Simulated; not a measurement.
## Molecular dynamics, step by step

C3H11Cl3OSiSn, singlet, PBE-D4/def2-SVP. Settings (timestep in fs, temperature in K; T counts 54 degrees of freedom):

```yaml
hamiltonian: {xc: pbe, dispersion: d4}
md: {n_steps: 80, timestep: 1.0, temperature: 500, ensemble: nvt_nose_hoover, seed: 862, initial_velocities: maxwell_boltzmann}
```

Start, the saddle point found with PBE0-D4 in triple zeta (not stationary at another level):

```
20
angstrom
Si -1.3088 1.2885 -1.6268
H 0.1056 0.5497 -1.3622
Cl -0.2289 3.0255 -1.9433
Cl -3.2456 2.1719 -1.6919
Cl -1.5573 0.0158 -3.2403
Sn 0.4448 -0.3627 0.3796
O -1.5666 0.7134 -0.0398
C 1.9556 1.0904 0.7607
C -0.5136 -0.9689 2.1963
C 0.8845 -2.0869 -0.7997
H -2.4218 0.9027 0.3651
H 2.6162 1.1739 -0.1011
H 1.4761 2.0548 0.9308
H 2.5294 0.8129 1.6462
H -0.8121 -0.0978 2.7798
H -1.3926 -1.5756 1.9763
H 0.1844 -1.5658 2.7868
H 1.2714 -2.8862 -0.1659
H -0.0336 -2.4229 -1.2824
H 1.6127 -1.8328 -1.5686
```

| step | time (fs) | potential energy less the start (meV) | kinetic energy (meV) | T (K) |
| --- | --- | --- | --- | --- |
| 0 | 0.00 | 0.0 | 1163.3 | 500 |
| 5 | 5.00 | 278.8 | 897.2 | 386 |
| 10 | 10.00 | 373.1 | 801.9 | 345 |
| 15 | 15.00 | 567.9 | 613.0 | 263 |
| 20 | 20.00 | 695.3 | 494.4 | 212 |
| 25 | 25.00 | 632.1 | 555.4 | 239 |
| 30 | 30.00 | 644.3 | 550.9 | 237 |
| 35 | 35.00 | 579.3 | 623.6 | 268 |
| 40 | 40.00 | 451.5 | 759.6 | 326 |
| 45 | 45.00 | 370.1 | 858.6 | 369 |
| 50 | 50.00 | 484.1 | 761.4 | 327 |
| 55 | 55.00 | 632.5 | 628.3 | 270 |
| 60 | 60.00 | 757.6 | 521.0 | 224 |
| 65 | 65.00 | 736.6 | 551.9 | 237 |
| 70 | 70.00 | 688.9 | 618.3 | 266 |
| 75 | 75.00 | 519.3 | 800.8 | 344 |
| 80 | 80.00 | 584.2 | 759.9 | 327 |

Step 55, positions (Å) and forces (eV/Å):

```
atom       x       y       z      Fx      Fy      Fz
 Si1  -1.306   1.262  -1.691   0.203  -0.842   0.046
  H2   0.110   0.468  -1.408   0.042   0.115  -0.448
 Cl3  -0.108   2.924  -1.848   0.110   1.055  -0.262
 Cl4  -3.251   2.168  -1.550   0.142  -0.008  -0.263
 Cl5  -1.558   0.050  -3.385  -0.149   0.122  -0.020
 Sn6   0.490  -0.341   0.365  -1.164  -0.920   1.415
  O7  -1.532   0.535  -0.122  -0.369  -0.218   0.173
  C8   1.639   1.344   0.713  -0.650   1.129  -1.777
  C9  -0.524  -0.895   2.282   1.745  -1.800  -0.860
 C10   0.582  -2.164  -0.696   1.194   0.718   0.471
 H11  -2.456   0.471   0.174  -0.378   0.162   0.392
 H12   2.249   1.510  -0.185   0.350   0.196  -0.040
 H13   0.872   2.158   0.720   0.355  -0.186   0.201
 H14   2.205   1.308   1.598   1.066  -0.029   1.708
 H15  -0.985  -0.031   2.657  -1.213   1.676   0.835
 H16  -1.225  -1.678   1.962  -0.501  -0.034   0.088
 H17   0.106  -1.355   3.089   0.010   0.287  -0.440
 H18   1.355  -2.822  -0.309   0.245  -0.550   0.077
 H19  -0.400  -2.548  -0.707  -1.712  -0.991   0.385
 H20   0.751  -1.818  -1.684   0.672   0.117  -1.681
```

Last step (80):

Si1  (-1.261, 1.207, -1.774)
H2  (0.051, 0.403, -1.583)
Cl3  (-0.096, 2.949, -1.809)
Cl4  (-3.287, 2.209, -1.543)
Cl5  (-1.597, 0.086, -3.445)
Sn6  (0.482, -0.360, 0.410)
O7  (-1.512, 0.414, -0.229)
C8  (1.640, 1.527, 0.669)
C9  (-0.411, -0.868, 2.270)
C10  (0.557, -2.247, -0.732)
H11  (-2.259, 0.787, 0.259)
H12  (2.320, 1.776, -0.155)
H13  (0.858, 2.290, 0.732)
H14  (2.186, 1.390, 1.639)
H15  (-0.790, 0.055, 2.736)
H16  (-1.092, -1.715, 2.141)
H17  (0.450, -1.212, 2.879)
H18  (1.443, -2.829, -0.255)
H19  (-0.464, -2.616, -0.370)
H20  (0.504, -2.113, -1.867)
(Å)

The run took 52 s on 11 CPU threads of an AMD EPYC 7R13 and one NVIDIA H100 (shared host), with 1.4 GiB of host memory at its peak.
